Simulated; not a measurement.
Nudged elastic band run: C3H4AlFTe

input.yaml

```yaml
crystal:
  periodic: [false, false, false]
  atoms:
    - { symbol: C, position_ang: [2.4844, -1.29735, -0.057956] }
    - { symbol: C, position_ang: [1.50804, -0.941931, 0.589385] }
    - { symbol: Te, position_ang: [-0.071648, -0.375682, 1.718531] }
    - { symbol: C, position_ang: [-1.466353, -0.29557, 0.019642] }
    - { symbol: Al, position_ang: [-0.774657, 1.463591, -0.408752] }
    - { symbol: F, position_ang: [-1.676836, 2.735229, 0.188922] }
    - { symbol: H, position_ang: [3.347471, -1.602656, -0.641253] }
    - { symbol: H, position_ang: [-1.282382, -1.206, -0.583648] }
    - { symbol: H, position_ang: [-2.477423, -0.33041, 0.479797] }
    - { symbol: H, position_ang: [0.492687, 1.79958, -1.301767] }
basis:
  gaussian: { orbitals: def2-SVP }
hamiltonian:
  xc: lda
neb:
  order_check: false
  images: 7
  f_tol: 0.03
  max_iterations: 60
  final_atoms:
    - { symbol: C, position_ang: [2.01955286, -0.24002097, 0.09305991] }
    - { symbol: C, position_ang: [1.1796455, -0.85664213, 0.75900838] }
    - { symbol: Te, position_ang: [-0.52949419, -1.64974576, 1.55813772] }
    - { symbol: C, position_ang: [-1.55082692, -0.39408871, 0.14061879] }
    - { symbol: Al, position_ang: [-0.04351489, 0.72705264, -0.50504601] }
    - { symbol: F, position_ang: [0.08813361, 2.16429691, 0.34541618] }
    - { symbol: H, position_ang: [2.82634669, 0.24369844, -0.45454885] }
    - { symbol: H, position_ang: [-2.05778489, -1.03569225, -0.60783463] }
    - { symbol: H, position_ang: [-2.28849619, 0.21689748, 0.70173324] }
    - { symbol: H, position_ang: [0.43973742, 0.77304536, -2.02764374] }
  initial_path:
    images:
      - { positions_ang: [[2.4844, -1.29735, -0.057956], [1.50804, -0.941931, 0.589385], [-0.071648, -0.375682, 1.718531], [-1.466353, -0.29557, 0.019642], [-0.774657, 1.463591, -0.408752], [-1.676836, 2.735229, 0.188922], [3.347471, -1.602656, -0.641253], [-1.282382, -1.206, -0.583648], [-2.477423, -0.33041, 0.479797], [0.492687, 1.79958, -1.301767]] }
      - { positions_ang: [[2.49741999, -1.29220769, -0.01917306], [1.50151024, -0.97866694, 0.62515475], [-0.12591017, -0.4879858, 1.75003165], [-1.42394186, -0.2968769, 0.04087487], [-0.79790367, 1.47508433, -0.4385061], [-1.52705308, 2.79454165, 0.27503119], [3.35910877, -1.54189724, -0.60236819], [-1.24140422, -1.16190048, -0.61422498], [-2.47183033, -0.32678577, 0.45446777], [0.31330333, 1.76549584, -1.4683869]] }
      - { positions_ang: [[2.51043998, -1.28706537, 0.01960988], [1.49498048, -1.01540287, 0.6609245], [-0.18017234, -0.6002896, 1.78153229], [-1.38153072, -0.2981838, 0.06210774], [-0.82115033, 1.48657766, -0.4682602], [-1.37727016, 2.8538543, 0.36114039], [3.37074654, -1.48113847, -0.56348338], [-1.20042645, -1.11780097, -0.64480196], [-2.46623766, -0.32316155, 0.42913854], [0.13391966, 1.73141168, -1.6350068]] }
      - { positions_ang: [[2.52345996, -1.28192306, 0.05839282], [1.48845072, -1.05213881, 0.69669426], [-0.23443451, -0.7125934, 1.81303294], [-1.33911958, -0.2994907, 0.08334061], [-0.844397, 1.49807098, -0.4980143], [-1.22748724, 2.91316695, 0.44724958], [3.38238431, -1.42037971, -0.52459857], [-1.15944867, -1.07370145, -0.67537893], [-2.46064498, -0.31953732, 0.4038093], [-0.04546401, 1.69732751, -1.8016267]] }
      - { positions_ang: [[2.53647995, -1.27678074, 0.09717576], [1.48192096, -1.08887475, 0.73246401], [-0.28869668, -0.8248972, 1.84453359], [-1.29670844, -0.3007976, 0.10457348], [-0.86764366, 1.50956431, -0.52776839], [-1.07770432, 2.9724796, 0.53335877], [3.39402208, -1.35962095, -0.48571376], [-1.1184709, -1.02960194, -0.70595591], [-2.45505231, -0.3159131, 0.37848007], [-0.22484768, 1.66324335, -1.9682466]] }
      - { positions_ang: [[2.40724818, -1.0175908, 0.0961468], [1.40635209, -1.03081659, 0.7391001], [-0.34889606, -1.03110934, 1.77293462], [-1.36023806, -0.32412037, 0.11358481], [-0.66161147, 1.31393639, -0.5220878], [-0.78624483, 2.77043393, 0.48637312], [3.25210323, -0.9587911, -0.47792253], [-1.3532994, -1.03112451, -0.68142559], [-2.41341328, -0.18271045, 0.45929336], [-0.05870141, 1.44069385, -1.98309589]] }
      - { positions_ang: [[2.27801641, -0.75840086, 0.09511783], [1.33078323, -0.97275844, 0.7457362], [-0.40909543, -1.23732148, 1.70133565], [-1.42376768, -0.34744315, 0.12259614], [-0.45557928, 1.11830848, -0.5164072], [-0.49478535, 2.56838825, 0.43938747], [3.11018439, -0.55796126, -0.4701313], [-1.5881279, -1.03264709, -0.65689527], [-2.37177425, -0.04950781, 0.54010665], [0.10744487, 1.21814436, -1.99794517]] }
      - { positions_ang: [[2.14878463, -0.49921092, 0.09408887], [1.25521436, -0.91470029, 0.75237229], [-0.46929481, -1.44353362, 1.62973669], [-1.4872973, -0.37076593, 0.13160746], [-0.24954709, 0.92268056, -0.51072661], [-0.20332587, 2.36634258, 0.39240182], [2.96826554, -0.15713141, -0.46234007], [-1.82295639, -1.03416967, -0.63236495], [-2.33013522, 0.08369483, 0.62091995], [0.27359115, 0.99559486, -2.01279445]] }
      - { positions_ang: [[2.01955286, -0.24002097, 0.09305991], [1.1796455, -0.85664213, 0.75900838], [-0.52949419, -1.64974576, 1.55813772], [-1.55082692, -0.39408871, 0.14061879], [-0.04351489, 0.72705264, -0.50504601], [0.08813361, 2.16429691, 0.34541618], [2.82634669, 0.24369844, -0.45454885], [-2.05778489, -1.03569225, -0.60783463], [-2.28849619, 0.21689748, 0.70173324], [0.43973742, 0.77304536, -2.02764374]] }
```

Run as:

```bash
$ dft run input.yaml --threads 2 --pin off --max-ram 3072MiB --backend cpu --events-out ev --progress --plain --runs-dir out
```

Output, in part (warnings, iteration lines, the closing report on the highest movable image, with atoms numbered from 0):

```
NEB end point (image 0): max|allowed force component| = 6.784e-3 eV/Å (the criterion of neb.relax_end_points is 1.000e-2)
NEB end point (image 8): max|allowed force component| = 7.190e-3 eV/Å (the criterion of neb.relax_end_points is 1.000e-2)
NEB iter   1: max|band force component| = 4.888e0 eV/Å  barrier→ = 0.7853 eV  barrier← = 1.2464 eV  Δτ_max = 0.2000 Å  (267 SCF iters)
NEB iter   2: max|band force component| = 2.046e0 eV/Å  barrier→ = 0.3219 eV  barrier← = 0.7831 eV  Δτ_max = 0.2000 Å  (217 SCF iters)
NEB iter   3: max|band force component| = 1.006e0 eV/Å  barrier→ = 0.1993 eV  barrier← = 0.6604 eV  Δτ_max = 0.2000 Å  (218 SCF iters)
NEB iter   4: max|band force component| = 8.893e-1 eV/Å  barrier→ = 0.0874 eV  barrier← = 0.5485 eV  Δτ_max = 0.1582 Å  (211 SCF iters)
NEB iter   5: max|band force component| = 5.254e-1 eV/Å  barrier→ = 0.0341 eV  barrier← = 0.4952 eV  Δτ_max = 0.2000 Å  (213 SCF iters)
NEB iter   6: max|band force component| = 8.954e-1 eV/Å  barrier→ = 0.0273 eV  barrier← = 0.4884 eV  Δτ_max = 0.0994 Å  (227 SCF iters)
NEB iter   7: max|band force component| = 2.286e-1 eV/Å  barrier→ = 0.0252 eV  barrier← = 0.4864 eV  CI = image 2  Δτ_max = 0.0493 Å  (214 SCF iters)
NEB iter   8: max|band force component| = 1.197e-1 eV/Å  barrier→ = 0.0243 eV  barrier← = 0.4855 eV  CI = image 2  Δτ_max = 0.0241 Å  (213 SCF iters)
NEB iter   9: max|band force component| = 1.188e-1 eV/Å  barrier→ = 0.0240 eV  barrier← = 0.4851 eV  CI = image 2  Δτ_max = 0.0214 Å  (208 SCF iters)
NEB iter  10: max|band force component| = 8.900e-2 eV/Å  barrier→ = 0.0239 eV  barrier← = 0.4850 eV  CI = image 2  Δτ_max = 0.0210 Å  (214 SCF iters)
NEB iter  11: max|band force component| = 5.688e-2 eV/Å  barrier→ = 0.0239 eV  barrier← = 0.4850 eV  CI = image 2  Δτ_max = 0.0181 Å  (207 SCF iters)
NEB iter  12: max|band force component| = 7.248e-2 eV/Å  barrier→ = 0.0239 eV  barrier← = 0.4850 eV  CI = image 2  Δτ_max = 0.0091 Å  (215 SCF iters)
NEB iter  13: max|band force component| = 2.761e-2 eV/Å  barrier→ = 0.0238 eV  barrier← = 0.4850 eV  CI = image 2  Δτ_max = 0.0000 Å  (424 SCF iters)
Total energy: -19689.72169552 eV, -723.5839261376 hartree
Atom 0 at     2.453925    -1.002941    -0.043983 Å, force     0.003529    -0.000554     0.001577 eV/Å
Atom 1 at     1.420705    -0.906413     0.608003 Å, force    -0.000645    -0.000410    -0.001871 eV/Å
Atom 2 at    -0.248822    -0.774136     1.753627 Å, force    -0.001198     0.002158     0.001879 eV/Å
Atom 3 at    -1.545321    -0.340949     0.055499 Å, force     0.003035    -0.004621    -0.002160 eV/Å
Atom 4 at    -0.591854     1.272902    -0.443265 Å, force     0.004845    -0.005480    -0.013784 eV/Å
Atom 5 at    -1.171834     2.651279     0.296922 Å, force    -0.001815     0.006754     0.006412 eV/Å
Atom 6 at     3.362858    -1.071830    -0.633710 Å, force    -0.003101     0.000346    -0.000084 eV/Å
Atom 7 at    -1.609637    -1.247458    -0.577233 Å, force     0.000954     0.002897    -0.000778 eV/Å
Atom 8 at    -2.531492    -0.113830     0.516581 Å, force    -0.004090    -0.000896     0.004565 eV/Å
Atom 9 at     0.544771     1.482176    -1.529540 Å, force    -0.001514    -0.000194     0.004243 eV/Å
Dipole moment:    -0.072406    -0.464029    -0.042439 e Å
```

It converged. A vibrational analysis at the climbing image gives one clearly imaginary mode, 61i cm⁻¹: a first-order saddle point.

Final band (atoms are numbered from 1 in the order of the input):

| image | path coordinate (Å) | energy (eV) | dihedral C2–Te3–Al5–H10 (°) |
| --- | --- | --- | --- |
| 0 | 0.00 | 0.000 | -22 |
| 1 | 0.57 | 0.010 | -14 |
| 2 | 1.14 | 0.024 | -1 |
| 3 | 1.64 | 0.002 | 11 |
| 4 | 2.14 | -0.076 | 24 |
| 5 | 2.65 | -0.208 | 38 |
| 6 | 3.15 | -0.361 | 52 |
| 7 | 3.65 | -0.446 | 63 |
| 8 | 4.15 | -0.461 | 71 |

The run took 4.3 min on 2 CPU threads of a shared host.
